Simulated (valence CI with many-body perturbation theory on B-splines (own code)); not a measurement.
Lv84+: calculated level list

Level of theory: relativistic CI+MBPT: four valence electrons over a frozen Dirac-Fock core [Ar] 3d10, a basis of 11 s, 11 p, 10 d, 8 f, 5 g, 2 h functions for each j, with the one-electron correlation potential Σ1 (screened to all orders), the two-electron term Σ2, the three-electron term Σ3, Breit, model QED; selected single and double excitations, second order for the rest, scaled by the run's own slope (own B-spline code, finite nucleus).

No measured spectrum was set against this ion. As an estimate, large intervals hold to a few tenths of a per cent, small ones and those within an open d or f shell to about a per cent. Among the levels kept, up to 450 cm⁻¹ of a level comes from second order outside the variational space, and about a tenth of that is noise between levels of different J, which matters for small intervals. The list stops below the first excitations out of the core. The start configuration was taken from a lighter ion of the sequence.

Levels 91 to 103 of 103, with energies above the lowest level, (4s^2 4p1/2^2) J=0. "Leading %" is the weight of the configuration and term that name the level; weights of strongly mixed levels are sums over their largest components and can fall short, so below about 35 % the name and the second component can differ from the true leading terms, or belong to a minority configuration. In the jj column 3d3/2^4 stands for four electrons in 3d with j = 3/2. Lifetimes count E1, E2, E3, M1 and M2 decay at the calculated energies, and are blank where another channel may lead or the interval is too uncertain; long ones can be off by a factor of two.

| No. | Configuration | Term | J | E (× 10³ cm⁻¹) | Leading % | Lifetime | g | Leading jj |
| --- | --- | --- | --- | --- | --- | --- | --- | --- |
| 91 | 4s2.4p.4f | 3D | 3 | 26529 | 42 | 888 fs | 1.137 | 4s^2 4p3/2 4f7/2 (98 %) |
| 92 | 4s2.4p.4f | 3F | 4 | 26544 | 61 | 638 fs | 1.151 | 4s^2 4p3/2 4f7/2 (92 %) |
| 93 | 4s2.4p.4f | 1D | 2 | 26650 | 57 | 674 fs | 1.039 | 4s^2 4p3/2 4f7/2 (97 %) |
| 94 | 4p3.4d | 3F° | 4 | 26874 | 49 | 44.3 fs | 1.230 | 4p1/2^2 4p3/2 4d5/2 (93 %) |
| 95 | 4s2.4p.5s | 3P° | 0 | 26933 | 100 | 9.08 fs |  | 4s^2 4p1/2 5s (100 %) |
| 96 | 4s2.4p.5s | 3P° | 1 | 26950 | 67 | 7.80 fs | 1.315 | 4s^2 4p1/2 5s (100 %) |
| 97 | 4p3.4d | 3D° | 2 | 26954 | 32 | 39.3 fs | 1.204 | 4p1/2^2 4p3/2 4d5/2 (93 %) |
| 98 | 4p3.4d | 3D° | 3 | 27087 | 43 | 41.0 fs | 1.207 | 4p1/2^2 4p3/2 4d5/2 (90 %) |
| 99 | 4p3.4d | 3D° | 1 | 27152 | 28 | 41.3 fs | 1.079 | 4p1/2^2 4p3/2 4d5/2 (91 %) |
| 100 | 4s.4p.4d2 | 5G° | 3 | 27359 | 24 | 181 fs | 1.066 | 4s 4p1/2 4d3/2 4d5/2 (73 %) |
| 101 | 4s.4p.4d2 | 5G° | 4 | 27382 | 18 | 280 fs | 1.043 | 4s 4p1/2 4d3/2 4d5/2 (68 %) |
| 102 | 4s.4p.4d2 | 5D° | 2 | 27396 | 20 | 221 fs | 1.143 | 4s 4p1/2 4d3/2 4d5/2 (82 %) |
| 103 | 4s.4p.4d2 | 5P° | 1 | 27434 | 34 | 255 fs | 1.740 | 4s 4p1/2 4d3/2 4d5/2 (96 %) |

Cost: the calculation behind this needed 2.3 min of wall time on one thread of AMD EPYC 7R43 (Zen 3). The host was shared with other jobs.
